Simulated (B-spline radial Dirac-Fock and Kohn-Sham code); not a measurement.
Method: Dirac-Fock (average of configuration) total-energy differences with a finite nucleus, the Breit interaction including its frequency dependence, and self-energy and vacuum-polarisation corrections. Computed with a radial B-spline solver. The model has no electron correlation.

Q: An atom or ion in its tabulated ground configuration has these computed binding energies (the last is its least bound level). Which is it?

```
level  binding energy (eV)
   L2              31325.4
   M1              10103.5
   M3               8026.4
   M4               7349.6
   N3               3491.5
   N4               3167.9
 N6,7               2670.3
```

A: Lr⁴⁹⁺: Z = 103 with 54 electrons, [Kr] 4d10 4f8.

Q: Identify the element and charge state from the binding energies below (tabulated ground configuration; the least bound level is included).

```
level  binding energy (eV)
   L1              40782.3
   L2              39711.7
   L3              30049.5
   M2              13263.8
   N1               6284.8
   N2               6051.5
 N4,5               4832.8
```

A: Ds⁶⁶⁺: Z = 110 with 44 electrons, [Kr] 4d8.

Q: Identify the element and charge state from the binding energies below (tabulated ground configuration; the least bound level is included).

```csv
level,binding energy (eV)
1s,108511.2
2p1/2,20840.4
3p1/2,6397.5
3d3/2,5105.7
4p1/2,2680.1
4p3/2,2455.4
4f,1873.6
```

A: Ac⁴¹⁺: Z = 89 with 48 electrons, [Kr] 4d10 4f2. The hydrogen-like estimate √(E/Ry) = 89.3 for the K level lies 0.3 above Z (screening lowers it, relativity raises it); the outermost level, at 1873.6 eV, fixes the charge.

Q: An atom or ion in its tabulated ground configuration has these computed binding energies (the last is its least bound level). Which is it?

| level | binding energy (eV) |
| --- | --- |
| 2p1/2 | 8721.4 |
| 3s | 2190.4 |
| 3d5/2 | 1436.5 |
| 4s | 558.9 |
| 4p1/2 | 476.6 |
| 4p3/2 | 439.1 |
| 4f | 136.2 |

A: Dy⁸⁺: Z = 66 with 58 electrons, [Kr] 4d10 4f8 5s2 5p2.

Q: An atom or ion in its tabulated ground configuration has these computed binding energies (the last is its least bound level). Which is it?

```csv
level,binding energy (eV)
1s,130043.6
2s,26330.8
2p1/2,25453.8
2p3/2,20768.7
4s,3312.7
4p1/2,3131.3
4f,2100.4
```

A: Cm⁴³⁺: Z = 96 with 53 electrons, [Kr] 4d10 4f7. The hydrogen-like estimate √(E/Ry) = 97.8 for the K level lies 1.8 above Z (screening lowers it, relativity raises it); the outermost level, at 2100.4 eV, fixes the charge.
